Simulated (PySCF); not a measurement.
[Sm(NCS)4]− at several levels of theory

Computed with PySCF 2.14.0 (density fitting, no spin-orbit coupling) at the geometry relaxed with PBE0:

```xyz
13
[Sm(NCS)4]− (singlet in the valence; each metal's 4f electrons, 5 of them, lie in its core potential, out of spins and levels)
Sm    0.0000    0.0000    0.0000
N     1.3303    1.3303    1.3303
C     2.0199    2.0199    2.0199
S     2.9418    2.9418    2.9418
N    -1.3303   -1.3303    1.3303
C    -2.0199   -2.0199    2.0199
S    -2.9418   -2.9418    2.9418
N     1.3303   -1.3303   -1.3303
C     2.0199   -2.0199   -2.0199
S     2.9418   -2.9418   -2.9418
N    -1.3303    1.3303   -1.3303
C    -2.0199    2.0199   -2.0199
S    -2.9418    2.9418   -2.9418
```

```tsv
level	basis	state	HOMO (eV)	gap (eV)	charge on Sm1 (e)	population of f-type functions on Sm1 (polarisation alone where 4f lies in the core)	dipole about the centre of mass (D)	largest force component (eV/Å)
PBE0	Sm lcecp-1-SVP with ECP51, N def2-SVP, C def2-SVP, S def2-SVP	singlet	-4.13	5.58	1.35	0.07	0.00	0.01
```

In the lcecp rows the 4f levels are missing from HOMO and gap, and the state counts the valence alone.

Charges are Mulliken's, which hang on the basis. The relaxation used the grid (50, 194), these runs (75, 302) or, all-electron (x2c bases, spin-free X2C Hamiltonian), (99, 590).

Q: A further run in the first row's basis gives HOMO (eV) -6.32, gap (eV) 9.65, charge on Sm1 (e) 1.35, population of f-type functions on Sm1 (polarisation alone where 4f lies in the core) 0.07, dipole about the centre of mass (D) 0.00, largest force component (eV/Å) 0.30. Which level was it?
A. wB97X
B. BLYP

A: A. The others give HOMO -2.67 eV (BLYP).

In the first row's basis the gap widens with exact exchange: 3.7 eV for BLYP (none); 5.6 eV for PBE0 (a fixed share); 9.7 eV for wB97X (rising or full at long range).

An lcecp potential fixes the number of 4f electrons, so in runs with it no electron can move into or out of that shell.

Time and hardware: 3 timed runs behind this (inputs of 13 atoms) needed 47 s to 3.2 min of wall time each, on 4 threads of Intel Xeon at 2.5 GHz (Skylake/Cascade Lake). The hosts were shared with other jobs.
